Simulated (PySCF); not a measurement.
HFMg (SMILES [F][MgH]), singlet, geometry from GFN2-xTB (such geometries of metal compounds can be far from the true shape).

PySCF was given this input:
```python
from pyscf import gto, scf, tdscf

mol = gto.Mole()
mol.atom = '''
    Mg   -0.000000   -0.000000   -0.621154
    H    -0.000000   -0.000000   -2.149800
    F     0.000000    0.000000    1.067072
'''
mol.basis = 'def2-svpd'
mol.charge = 0
mol.spin = 0
mol.verbose = 4
mol.build()

mf = scf.RHF(mol)
mf.kernel()
td = mf.TDA()
td.nstates = 5
td.kernel()
td.analyze()
```

What does this run give for the total energy, HOMO-LUMO gap, lowest excitation energy found, HOMO energy, nuclear repulsion energy, dipole moment?


```json
{
 "total_energy": "-299.5264 Eh",
 "HOMO-LUMO gap": "12.52 eV",
 "lowest_excitation_energy_found": "7.81 eV",
 "HOMO energy": "-11.55 eV",
 "nuclear_repulsion_energy": "39.4874 Eh",
 "dipole_moment": "1.47 D"
}
```
